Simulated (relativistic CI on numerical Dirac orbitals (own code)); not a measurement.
Calculated at this level of theory: Dirac-Coulomb-Breit CI, KLI orbitals optimised for each configuration, model QED, unscaled Slater integrals (own radial code, finite nucleus).

CI space (outside the closed core [Ar] 3d10): 4s²4p⁶, 4s²4p⁵4d, 4s²4p⁵4f, 4s4p⁶4d, 4s4p⁶4f, 4p⁶4d4f, 4s²4p⁵5s, 4s²4p⁵5p, 4s²4p⁵5d, 4s4p⁶5s, 4s²4p⁵5f, 4s4p⁶5p, 4s²4p⁵5g, 4s4p⁶5d, 4p⁶4f5s, 4s²4p⁵6s, 4s4p⁶5f, 4s²4p⁵6p, 4s4p⁶5g, 4s²4p⁵6d, 4s²4p⁵6f, 4p⁶4d², 4p⁵4d³, 4p⁵4d²4f, 4p⁵4d²5s, 4p⁵4d²5p, 4p⁶4f², 4p⁵4d4f², 4p⁵4f³, 4p⁵4f²5s, 4p⁵4f²5p, 4p⁶4d5s, 4p⁵4d4f5s, 4p⁵4d5s², 4p⁵4d5s5p. Double excitations out of closed p, d and f shells are left out; levels of such configurations are missing from the list, as are those of other unlisted configurations, and high levels can miss mixing partners. These lack a partner that the ground configuration has and come out too high: 4s²4p⁵5d, 4s²4p⁵5f, 4s²4p⁵5g, 4s²4p⁵6s, 4s²4p⁵6p.

At this charge energies of transitions that change n are usually good to better than 1 %, and those within a shell (Δn = 0) to a few per cent.

Outline of the computed level scheme of Pa LVI. Lowest level of each configuration: 4s²4p⁶ ¹S0 at 0.00 eV; 4s²4p⁵4d ³P°0 at 210.11 eV; 4s²4p⁵4f ³D1 at 530.82 eV; 4s4p⁶4d ³D1 at 671.52 eV; 4s4p⁶4f ³F°2 at 990.40 eV; 4s²4p⁵5s ³P°2 at 1199.05 eV; 4s²4p⁵5p ³P1 at 1272.22 eV; 4p⁶4d² ³F2 at 1345.43 eV.

Some strong electric-dipole decays among the lowest 45 levels: 4s²4p⁵5s ¹P°1 → 4s²4p⁶ ¹S0 (1.4e+13 s⁻¹); 4s²4p⁵4d ¹P°1 → 4s²4p⁶ ¹S0 (8.2e+12 s⁻¹); 4s²4p⁵5p ³D2 → 4s²4p⁵4d ³F°3 (8.1e+12 s⁻¹); 4s²4p⁵5p ³D3 → 4s²4p⁵4d ³F°4 (5.8e+12 s⁻¹); 4s²4p⁵5p ³P1 → 4s²4p⁵4d ³D°2 (4.7e+12 s⁻¹); 4s²4p⁵5p ³P1 → 4s²4p⁵4d ³P°1 (4.7e+12 s⁻¹); 4s4p⁶4d ³D2 → 4s²4p⁵4d ³F°3 (4.1e+12 s⁻¹); 4s4p⁶4f ³F°3 → 4s²4p⁵4f ³G4 (3.8e+12 s⁻¹).

LS names give the leading component of a level, which can be under half, so a name can repeat, a term be missing and a line seem to break the LS rules.

Cost: the run behind this needed 4.8 s (wall time) on one thread of Intel Xeon 6975P-C (Granite Rapids). The host was shared with other jobs.
